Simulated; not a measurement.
The program was given this input:
Input:
```yaml
crystal:
  periodic: [false, false, false]
  atoms:
    - {symbol: C, position_ang: [-1.22003785, -0.15018634, 0.22165959]}
    - {symbol: C, position_ang: [0.18174770, 0.29955908, 0.36369331]}
    - {symbol: O, position_ang: [1.07789729, -0.19148884, -0.56006942]}
    - {symbol: H, position_ang: [-1.71996174, -0.14101452, 1.18910887]}
    - {symbol: H, position_ang: [-1.79804751, 0.49294177, -0.45494149]}
    - {symbol: H, position_ang: [-1.23390671, -1.15812005, -0.18589083]}
    - {symbol: H, position_ang: [0.41541138, 1.23769409, 0.84206121]}
    - {symbol: H, position_ang: [1.94306715, 0.20417300, -0.42189986]}
basis:
  gaussian:
    orbitals: def2-SVP
magnetization: {spin_polarized: true, initial_magnetization: 1}
correlation: {method: mp2}
```

### Question
Give the SCF-reference <S^2> at the level MP2/def2-SVP.

### Answer
0.761

### Question
Give the total energy at the level MP2/def2-SVP.

### Answer
-153.7908 Eh

### Question
Predict the MP2 correlation energy from MP2/def2-SVP.

### Answer
-0.4489 Eh

### Question
Estimate the number of basis functions that MP2/def2-SVP returns for this input.

### Answer
67
